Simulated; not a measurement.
Charge is removed step by step from the 6p down level of the mendelevium ion Md3+, starting from [Hg] 5f12 6p(up 3, down 3). Method: scalar-relativistic Kohn-Sham, r2SCAN, spin-polarised, spherical densities, finite nucleus; open shells are filled with parallel spins first (spin-orbit coupling, left out, can overturn this in heavy ions); meta-GGA in the generalised Kohn-Sham scheme; Fermi nuclear charge, rms radius 5.89 fm (estimated from 0.836 A^(1/3) + 0.57 fm); computed with a radial shooting solver on a logarithmic mesh with Libxc functionals.

| removed (e) | E - E(0) (eV) | eigenvalue (eV) | E minus straight line (eV) |
|---|---|---|---|
| 0 | 0.000 | -54.268 | 0.000 |
| 0.1 | 5.483 | -55.538 | -0.574 |
| 0.2 | 11.094 | -56.810 | -1.022 |
| 0.3 | 16.831 | -58.084 | -1.342 |
| 0.4 | 22.697 | -59.362 | -1.535 |
| 0.5 | 28.690 | -60.642 | -1.600 |
| 0.6 | 34.811 | -61.924 | -1.537 |
| 0.7 | 41.060 | -63.209 | -1.346 |
| 0.8 | 47.437 | -64.495 | -1.026 |
| 0.9 | 53.944 | -65.784 | -0.577 |
| 1 | 60.579 | -67.075 | 0.000 |

Removing the whole electron costs 60.579 eV by Delta-SCF, against 54.268 eV from minus the eigenvalue at the starting occupation. Slater's transition state (half an electron removed) gives 60.642 eV. Integrating minus the eigenvalue over the occupation (Janak's theorem) gives 60.652 eV. In this scalar-relativistic scheme the density is built from large components alone, so the theorem holds only approximately. The mean slope of the eigenvalue, de/dn, is 12.8 eV per electron.

Time and hardware: 11 timed runs behind this took 0.42 s of wall time each, on one thread (processor not recorded).
